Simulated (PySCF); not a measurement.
C₇H₁₃ (doublet state).
Z-matrix (Å and degrees, GFN2-xTB geometry), rows numbered from 1:
```
C 
C   1  1.4745
C   2  1.5370  1  111.90
C   3  1.5233  2  111.56  1    65.16
C   2  1.5329  1  109.57  3  -121.15
C   5  1.4965  2  120.24  1   -84.03
C   5  1.4990  2  119.86  1  -154.69
H   1  1.0723  2  120.92  3  -149.21
H   1  1.0734  2  119.88  3    42.10
H   2  1.0959  1  109.66  3   121.08
H   3  1.0921  2  108.98  1  -173.53
H   3  1.0920  2  108.97  1   -56.03
H   4  1.0877  3  110.69  2  -178.55
H   4  1.0879  3  110.19  2   -58.28
H   4  1.0881  3  110.54  2    61.31
H   5  1.0834  2  112.89  1    60.83
H   6  1.0796  5  118.72  7  -108.56
H   6  1.0795  5  118.06  7   107.60
H   7  1.0797  5  118.09  6  -107.64
H   7  1.0797  5  118.60  6   108.47
```

The hyperfine couplings belong to this conformer and change with its torsions.

Identity: `[CH2][C@H](CC)C1CC1` [radical].

Level of theory: UKS B3LYP, pcH-1 on C H, non-relativistic, mean-field spin-orbit, GIAO in PySCF 2.14.0. Geometry: GFN2-xTB, one conformer, isolated molecule. A GFN2-xTB geometry isn't a minimum of the functional, and hyperfine couplings can be far from their values at a DFT geometry. Stability of the SCF solution: not tested.

The largest Mulliken spin populations are on C1 (+1.08) and C2 (-0.08). C1 is the only atom above +0.15. The angles at C1 add up to 359.1°, so it is planar; its axial dipolar tensor and the negative couplings of its protons fit spin in a p orbital normal to that plane.

Question: McConnell's relation a(H) = Q·ρ ties the coupling of a proton on a planar π carbon to the spin population of that carbon. What Q do the computed values give?

Answer: 
```csv
H,C,ρ(C),a(H) (G),a/ρ (G)
H8,C1,+1.083,-22.14,-20.5
H9,C1,+1.083,-21.87,-20.2
```

These protons share one ρ (within 0.01), so their mean ratio, Q = -20.3 G, is no test of linearity. In McConnell's picture π spin on carbon polarises the C–H bond and leaves opposite spin at the proton, which makes Q negative, as found here.

Couplings in gauss use g_iso = 2.0026.

Run time: the PySCF run behind this (20 atoms in its input) needed 2.3 min of wall time on one thread of AMD EPYC, with a peak memory of 0.97 GiB. The host was shared with other jobs, which can slow a run.
